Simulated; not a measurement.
Results of a calculation; reference values are marked as such.
Bh4+, 103 electrons, occupied as [Rn] 5f14 6d(up 3, down 0). Code: a radial shooting solver on a logarithmic mesh with Libxc functionals. Model: scalar-relativistic Kohn-Sham, SCAN, spin-polarised, spherical densities, finite nucleus; meta-GGA in the generalised Kohn-Sham scheme; Fermi nuclear charge, rms radius 5.97 fm (estimated from 0.836 A^(1/3) + 0.57 fm).

Normalised radial functions P(r) = r R(r), r in bohr:

r	6s up	5f up
0.001343	0.1377	0.0000
0.001564	0.1464	0.0000
0.001806	0.1542	0.0000
0.002103	0.1616	0.0000
0.002448	0.1677	0.0000
0.002827	0.1719	0.0000
0.003291	0.1740	0.0000
0.003831	0.1729	0.0000
0.004424	0.1682	0.0000
0.005151	0.1585	0.0000
0.005996	0.1429	0.0001
0.006981	0.1206	0.0001
0.008062	0.0927	0.0002
0.009385	0.0557	0.0003
0.01093	0.0112	0.0006
0.01262	-0.0368	0.0009
0.01469	-0.0913	0.0016
0.0171	-0.1461	0.0027
0.01975	-0.1933	0.0044
0.02299	-0.2313	0.0073
0.02677	-0.2490	0.0120
0.03116	-0.2380	0.0194
0.03599	-0.1952	0.0301
0.04189	-0.1139	0.0473
0.04877	-0.0002	0.0727
0.05632	0.1238	0.1070
0.06557	0.2473	0.1568
0.07633	0.3309	0.2227
0.08816	0.3424	0.3006
0.1026	0.2611	0.3963
0.1195	0.0861	0.4983
0.1391	-0.1460	0.5933
0.1606	-0.3520	0.6572
0.187	-0.4709	0.6732
0.2177	-0.4203	0.6124
0.2514	-0.2028	0.4689
0.2927	0.1454	0.2247
0.3407	0.4890	-0.0981
0.3935	0.6665	-0.4360
0.4581	0.5965	-0.7745
0.5333	0.2568	-1.0408
0.6209	-0.2387	-1.1875
0.717	-0.7078	-1.2075
0.8347	-1.0652	-1.1216
0.9718	-1.1941	-0.9582
1.122	-1.1140	-0.7685
1.307	-0.8889	-0.5661
1.521	-0.6143	-0.3870
1.757	-0.3782	-0.2498
2.045	-0.1968	-0.1445
2.381	-0.0881	-0.0760
2.771	-0.0323	-0.0352
3.201	-0.0102	-0.0147
3.726	-0.0023	-0.0050
4.338	-0.0004	-0.0014
5.01	-0.0001	-0.0003
5.832	0.0000	-0.0001

6s up: eigenvalue -139.06 eV, 5 radial nodes at r = 0.0113, 0.0488, 0.127, 0.276, 0.579 bohr, <r> = 1.06 bohr, 90 % of the charge inside 1.49 bohr. 5f up: eigenvalue -78.594 eV, 1 radial node at r = 0.326 bohr, <r> = 0.828 bohr, 90 % of the charge inside 1.27 bohr.

Empty levels of this run are not shown, since the potential may be unsettled where no density lies.

The run behind this took 0.41 s (wall time) on one thread (processor not recorded).
